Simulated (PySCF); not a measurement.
# Vibration and rotation of SnAt⁺

RHF-CCSD(T) constants of SnAt⁺, ¹Σ⁺ (singlet), closed shell (basis Sn def2-SVP with ECP28, At def2-SVP with ECP60; scalar-relativistic core potentials; PySCF 2.14; masses 119.9022 and 209.9871 u):

```
ωe              : 205.1 cm⁻¹
ωexe            : 0.305 cm⁻¹
Be              : 0.029868 cm⁻¹
αe              : 6.01e-05 cm⁻¹
D (centrifugal) : 2.53e-09 cm⁻¹
```

Q: Estimate the standard entropy (1 bar) and heat capacity of the ideal gas at 500 K, rigid rotor with B0 and harmonic oscillator at the fundamental.

A: Translation (Sackur–Tetrode, M = 329.89 u): 191.9 J/(mol K). Rotation: q = kT/(σB0) = 11600 with σ = 1, 86.2. Vibration: x = hcν0/kT = 0.588, 12.84. S° = 290.9 J/(mol K); Cp = 7R/2 + 8.08 = 37.2 J/(mol K).

Correlated steps freeze 8 core orbitals. Spin–orbit coupling is left out, which matters for elements this heavy, above all for dissociation energies.
